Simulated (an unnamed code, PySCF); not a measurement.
C₂H₆Ge (SMILES C=[CH][GeH3]), singlet, geometry from GFN2-xTB. Base run: CASSCF(2,2)/6-31G run with PySCF.

The PySCF input:
```python
from pyscf import gto, scf, mcscf
import numpy

mol = gto.M(
    atom='''
Ge    0.66414980   -0.23444849   -0.11534476
C    -1.02603397    0.72240959   -0.13660217
C    -2.06289268    0.41992095    0.62768879
H     0.97554695   -0.80420693   -1.46232096
H     0.63188073   -1.35020173    0.87528771
H     1.79425346    0.67966910    0.23564313
H    -1.10481185    1.55478471   -0.82604285
H    -2.99185172    0.96973770    0.59511150
H    -2.02425136   -0.40141430    1.32683419
''',
    basis='6-31g',
    verbose=4,
)

mf = scf.RHF(mol)
mf.kernel()
mc = mcscf.CASSCF(mf, 2, 2)
mc.fix_spin_(ss=0.0)
mc.kernel()
occ = numpy.linalg.eigvalsh(mc.fcisolver.make_rdm1(mc.ci, mc.ncas, mc.nelecas))[::-1]
ss = mc.fcisolver.spin_square(mc.ci, mc.ncas, mc.nelecas)[0]
print('natural occupations', occ.round(4), ' <S^2>', round(ss, 4))
```

Programs used: unnamed code, PySCF; a row that names a program was run with it.

Each row names what was changed in the base input (with any setting that the change needs).

```
change                                                ΔE vs base (kcal/mol)                           natural occupations  <S^2> of the state
----------------------------------------------------  ---------------------  --------------------------------------------  ------------------
base                                                                  0.000                                     1.91 0.09                0.00
active space = 8 electrons, 7 orbitals                               -20.20            2.00 1.98 1.97 1.91 0.09 0.03 0.02                0.00
active space = 8 electrons, 6 orbitals                                    ?                                             ?                0.00
orbitals = fixed (CASCI)                                              12.26                                     1.97 0.03                0.00
conv_tol = 1e-5                                                       0.000                                     1.91 0.09                0.00
correction = SC-NEVPT2                                                    ?                                     1.91 0.09                0.00
code = unnamed; correction = SC-NEVPT2, all electrons                 -267.6                                             -                   -
active space = 10 electrons, 9 orbitals                              -30.54  2.00 1.98 1.98 1.97 1.91 0.09 0.03 0.02 0.02                0.00
state_average = 2 states                                                  ?                                             -                   -
solver = newton                                                       0.000                                     1.91 0.09                0.00
start = MP2 natural orbitals                                          0.000                                     1.91 0.09                0.00
```

Task: Some entries are withheld; supply them.

Result: 
- active space = 8 electrons, 6 orbitals, ΔE vs base (kcal/mol): -11.75
- active space = 8 electrons, 6 orbitals, natural occupations: 2.00 2.00 1.98 1.91 0.09 0.02
- correction = SC-NEVPT2, ΔE vs base (kcal/mol): -250.5
- state_average = 2 states, ΔE vs base (kcal/mol): 8.95

Active orbitals are taken around the Fermi level unless the row says otherwise; CASSCF can end in different local minima, and two programs can end on different orbitals. State-averaged rows give the lowest state.
